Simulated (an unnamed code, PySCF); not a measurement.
This PySCF input computes a B3LYP/def2-TZVPD energy:

```python
from pyscf import gto, scf, dft

mol = gto.M(
    atom='''
    B    -1.25234979   -0.14763825   -0.37817777
    H    -1.98649362   -0.58966305    0.49743172
    H    -1.47951437    1.04092505   -0.60263653
    H    -1.38937100   -0.83116167   -1.38568259
    O     1.18648074    0.40034332    0.32488316
    C     0.27088034   -0.34744261    0.13045182
    ''',
    basis='def2-tzvpd',
    charge=-1,
    spin=1,
    verbose=4,
)

mf = dft.UKS(mol, xc='b3lyp').density_fit(auxbasis='def2-universal-jkfit')
mf.grids.level = 3
mf.conv_tol = 1e-9
mf.max_cycle = 100
mf.max_memory = 1500
mf.kernel()
if not mf.converged:
    mf = mf.newton()
    mf.kernel(mf.make_rdm1())
for _ in range(2):
    mo, _, stable, _ = mf.stability(return_status=True)
    if stable:
        break
    mf.kernel(mf.make_rdm1(mo, mf.mo_occ))
mf.analyze()
```

Task: Write an input for the same energy in the unnamed code and say what it gives.

Result: 
Unnamed-code input:
```yaml
crystal:
  periodic: [false, false, false]
  atoms:
    - {symbol: B, position_ang: [-1.25234979, -0.14763825, -0.37817777]}
    - {symbol: H, position_ang: [-1.98649362, -0.58966305, 0.49743172]}
    - {symbol: H, position_ang: [-1.47951437, 1.04092505, -0.60263653]}
    - {symbol: H, position_ang: [-1.38937100, -0.83116167, -1.38568259]}
    - {symbol: O, position_ang: [1.18648074, 0.40034332, 0.32488316]}
    - {symbol: C, position_ang: [0.27088034, -0.34744261, 0.13045182]}
basis:
  gaussian:
    orbitals: def2-TZVPD
hamiltonian:
  xc: {name: B3LYP}
total_charge: -1
magnetization: {spin_polarized: true, initial_magnetization: 1}
output: {forces: true}
```
It gives -140.03938 Eh, and PySCF -140.03941 Eh, a difference of 0.03 mEh, from the treatment of integrals and grids.
